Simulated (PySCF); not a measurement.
Species: Mo(C5H4Me)2Br2, C12H14Br2Mo (singlet state).
SMILES: `C[c-]12->[Mo+2]3456789([Br])([Br])(<-[cH]([cH]->3[cH]->41)[cH]->52)<-[cH]1[cH]->6[cH]->7[c-]->8(C)[cH]->91`

The closed-shell ground state was solved at several levels (PySCF, density fitting, gas phase). Geometry: PBE0-D3(BJ)/def2-SVP; no solvent, vibrations or thermal averaging. Atoms past krypton carry effective core potentials; spin–orbit coupling is left out.

| level | basis functions | total energy (Eh) | HOMO (eV) | LUMO (eV) | gap (eV) | dipole (D) |
| --- | --- | --- | --- | --- | --- | --- |
| PBE0/def2-SVPD | 468 | -5680.2634 | -5.36 | -1.60 | 3.76 | 6.64 |
| B3LYP/pcSseg-1 (def2-TZVP on Mo) | 396 | -5681.8276 | -5.08 | -1.68 | 3.40 | 6.30 |

(1) Estimate the row for PBE0/pcSseg-1 (def2-TZVP on Mo), a basis of 396 functions; the other rows only guide the guess.

(2) Over all these levels, which gives the widest orbital gap and which the narrowest?

(3) How far do the dipole and the HOMO energy spread over the levels?

Results:

(1) Total energy -5680.5986 Eh, HOMO -5.30 eV, LUMO -1.52 eV, gap 3.78 eV, dipole 6.42 D.

(2) PBE0/pcSseg-1 (def2-TZVP on Mo) (global hybrid, 25 % exact exchange) has the widest, 3.78 eV, and B3LYP/pcSseg-1 (def2-TZVP on Mo) (global hybrid, 20 % exact exchange) the narrowest, 3.40 eV. The two share the basis. From the narrowest to the widest the HOMO moves by -0.22 eV and the LUMO by +0.16 eV.

(3) The dipole runs from 6.30 to 6.64 D (mean 6.45 D) and the HOMO from -5.36 to -5.08 eV.

Wall time of the runs with 29 atoms in the input: B3LYP/pcSseg-1 Mo:def2-TZVP NMR shielding, 2.2 min; PBE0/pcSseg-1 Mo:def2-TZVP NMR shielding, 2.4 min; TDDFT PBE0/def2-SVPD, 4 min. They ran on 2 threads of AMD EPYC 9R45. The times give a sense of scale, and aren't a controlled comparison. The hosts were shared with other jobs.
